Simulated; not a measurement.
A set of 12 reactions (atomization), with CCSD(T)/CBS values in kJ/mol:

| reaction | ΔE |
| --- | --- |
| `C1OC[SiH2]1` → 2 C• + 6 H• + O• + Si• | 3609.1 |
| `C[O][SnH]([NH2])[O]C` → 2 C• + 9 H• + N• + 2 O• + Sn• | 5273.7 |
| `N#C[SiH2]N[SiH3]` → C• + 6 H• + 2 N• + 2 Si• | 3983.0 |
| `CC(F)=C=N` → 3 C• + F• + 4 H• + N• | 3688.4 |
| `FP(F)(F)(F)F` → 5 F• + P• | 2332.4 |
| `C[Si](Cl)(Cl)I` → C• + 2 Cl• + 3 H• + I• + Si• | 2730.7 |
| `O/C=C(\O)[SiH2]Cl` → 2 C• + Cl• + 5 H• + 2 O• + Si• | 4178.2 |
| `O=C(S)N[SiH3]` → C• + 5 H• + N• + O• + S• + Si• | 3571.8 |
| `C1[SiH2]O[SiH2]1` → C• + 6 H• + O• + 2 Si• | 3635.0 |
| `COB(C)F` → B• + 2 C• + F• + 6 H• + O• | 4539.8 |
| `[SiH3][SiH2][S][GeH3]` → Ge• + 8 H• + S• + 2 Si• | 3414.2 |
| `[SnH3][CH]1C[SiH2]1` → 2 C• + 8 H• + Si• + Sn• | 3827.4 |

Gas-phase electronic energies from the program, PBE0-D4/def2-TZVP geometries. CCSD(T)/CBS is the MP2 limit (def2-TZVPP, def2-QZVPP) plus CCSD(T) − MP2 in def2-TZVPP, frozen cores. This one scheme is used for every species, atoms too. DFT in def2-TZVPP. No spin–orbit coupling; open shells (•) take unrestricted orbitals. Spin–orbit coupling would lower the free atoms: a little for B, C, Cl, F, O, S, Si; clearly for Ge; strongly for I, Sn. def2 core potentials past Kr. Bonds to Ge, I, Sn are less sure, by a few kJ/mol each and by 10 to 20 or more in all where they break to atoms, as the def2 sets lack core-valence functions. Scalar relativity is left out up to krypton. Each species was taken in one conformer, which may not be the lowest.

Problem. Give the mean, mean absolute and largest difference (level minus CCSD(T)/CBS, kJ/mol) for: PBE-D4, r2SCAN-D4, PBE0-D4, B2PLYP, PBE, r2SCAN, HF/def2-TZVPP, SCS-MP2/def2-TZVPP, CCSD(T)/def2-TZVPP, MP2/def2-QZVPP, SCS-MP2/def2-QZVPP, HF/CBS(def2), MP2/CBS(def2), CCSD/CBS(def2). (Estimate.)

Solution. Computed: 
```tsv
level	mean	mean absolute	largest
PBE-D4	57.6	68.5	187.7
r2SCAN-D4	0.5	17.9	-44.4
PBE0-D4	-15.2	30.7	-61.4
B2PLYP	-53.8	53.8	-96.7
PBE	34.5	59.2	174.2
r2SCAN	-5.1	18.3	-52.2
HF/def2-TZVPP	-1069.9	1069.9	-1672.1
SCS-MP2/def2-TZVPP	-60.9	60.9	-107.5
CCSD(T)/def2-TZVPP	-108.6	108.6	-164.5
MP2/def2-QZVPP	20.5	40.8	114.5
SCS-MP2/def2-QZVPP	11.6	20.6	48.7
HF/CBS(def2)	-1061.3	1061.3	-1657.4
MP2/CBS(def2)	64.2	72.0	153.1
CCSD/CBS(def2)	-60.3	60.3	-87.2
```

The largest T1 diagnostic in the set is 0.015, for `O=C(S)N[SiH3]` (customary mark 0.02).

CCSD(T)/CBS is a level of theory with its own doubt, and the functionals carry their triple-zeta basis error, so these figures describe this set and don't rank the functionals.

Wall times of runs on species here (6 to 15 atoms): PBE-D4/def2-TZVPP single point (12 runs), 1.2 to 8.5 s each on 2 to 4 threads, plus one NVIDIA H100 GPU for one of the runs; r2SCAN-D4/def2-TZVPP single point (12 runs), 2.6 to 8 s each on 2 to 4 threads, plus one NVIDIA H100 GPU for one of the runs; PBE0-D4/def2-TZVP relaxation (12 runs), 11 s to 2 min each on 2 to 4 threads, plus one NVIDIA H100 GPU for one of the runs; CCSD(T)/def2-TZVPP single point (12 runs), 24 s to 5.2 min each on 2 to 4 threads, plus one NVIDIA H100 GPU for one of the runs. They ran on various AMD EPYC, Arm Neoverse and Intel Xeon processors. The hosts and some GPUs were shared, so the times are rough. The program was a development build.
